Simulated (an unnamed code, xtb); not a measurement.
# C4H6N2SSe: which of two isomers lies lower

We compare a, `CSc1cn[se]c1N`, a singlet, with b, `C[Se]Cc1ncsn1`, a singlet. Both are isolated molecules in the gas phase, relaxed with PBE0-D3(BJ)/def2-SVP; the shapes shown needn't be the lowest conformers.

a (Å):

```xyz
14

C    -3.1931   -0.1974   -1.4799
C    -0.8393   -1.5401   -2.0123
C    -0.2817   -1.5152   -3.3287
C     0.1133   -1.3105   -1.0282
N     0.9890   -1.2901   -3.5028
N    -0.1263   -1.2407    0.3031
S    -2.5157   -1.8793   -1.6062
Se    1.7614   -1.0404   -1.8678
H    -4.2428   -0.2985   -1.1682
H    -2.6478    0.3909   -0.7288
H    -3.1533    0.3123   -2.4524
H    -0.9022   -1.6913   -4.2164
H     0.6340   -1.3773    0.9541
H    -1.0300   -1.6207    0.5797
```

b (Å):

```csv
atom,x (Å),y (Å),z (Å)
C,-2.4537,-0.3637,0.8995
C,-0.1312,-2.0533,0.3266
C,0.3546,-1.3912,-0.9123
C,0.6519,0.2914,-2.2571
N,0.1785,-0.0430,-1.0943
N,0.9388,-2.0837,-1.8625
S,1.3085,-1.0516,-3.1029
Se,-2.0849,-2.1990,0.3830
H,-2.1277,-0.1792,1.9325
H,-1.9441,0.3214,0.2099
H,-3.5413,-0.2257,0.8308
H,0.2557,-3.0786,0.3695
H,0.1943,-1.5021,1.2201
H,0.6394,1.3087,-2.6567
```

Quicker runs give these differences E(b) − E(a): GFN2-xTB −12.0 kcal/mol; HF/STO-3G −15.6 kcal/mol (at GFN2-xTB geometries); r2SCAN-D4/def2-SVP −3.1 kcal/mol (at GFN2-xTB geometries).

Task: Estimate E(b) − E(a) at the level CCSD(T)/def2-SVP + ΔMP2/def2-TZVPP.

Result: Calculated at CCSD(T)/def2-SVP + ΔMP2/def2-TZVPP: E(b) − E(a) = −7.3 kcal/mol, so structure b lies lower.

Level by level:

```tsv
level	geometry	E(b) − E(a) (kcal/mol)	departure from the last row (kcal/mol)	job, with rough time for the two
GFN2-xTB	GFN2-xTB	−12.0	−4.7	optimisation
HF/STO-3G	GFN2-xTB	−15.6	−8.3	single point, 0.72 s
r2SCAN-D4/def2-SVP	GFN2-xTB	−3.1	+4.2	single point, 5.6 s
PBE0-D3(BJ)/def2-SVP	PBE0-D3(BJ)/def2-SVP	−2.9	+4.4	optimisation, 60 s
HF/def2-SVP	PBE0-D3(BJ)/def2-SVP	−6.5	+0.8	part of the CCSD(T) run
MP2/def2-SVP	PBE0-D3(BJ)/def2-SVP	−6.8	+0.4	part of the CCSD(T) run
CCSD(T)/def2-SVP	PBE0-D3(BJ)/def2-SVP	−7.8	−0.5	single point
CCSD(T)/def2-SVP + ΔMP2/def2-TZVPP	PBE0-D3(BJ)/def2-SVP	−7.3		single point, 3 min
```

As drawn, b has 2 C–Se, 1 C–C, 2 C∷N, 1 C∷S, 1 N∷S, 2 C–H in place of 2 C–S, 2 C∷C, 1 N∷Se, 1 C∷Se, 1 C–N, 2 N–H (∷ is an aromatic bond).

None of the levels shown reverses the order. The largest departure from CCSD(T)/def2-SVP + ΔMP2/def2-TZVPP is that of HF/STO-3G, 8.3 kcal/mol. The last row adds to CCSD(T) the change of the MP2 difference between the two basis sets, here +0.5 kcal/mol.

With thermal terms from frequencies at re-optimised GFN2-xTB minima (ideal gas, soft modes damped towards free rotors, one conformer each, 298.15 K, 1 atm): the zero-point term adds +0.1 kcal/mol; ΔH is −7.5 and ΔG −7.3 kcal/mol.

The correlated steps freeze 20 core orbitals; the filled d shell of Se is correlated, in a basis made for valence electrons. Run with the unnamed code, xtb 6.7.1; the last row on 4 threads of Arm Neoverse V2 on a shared host.
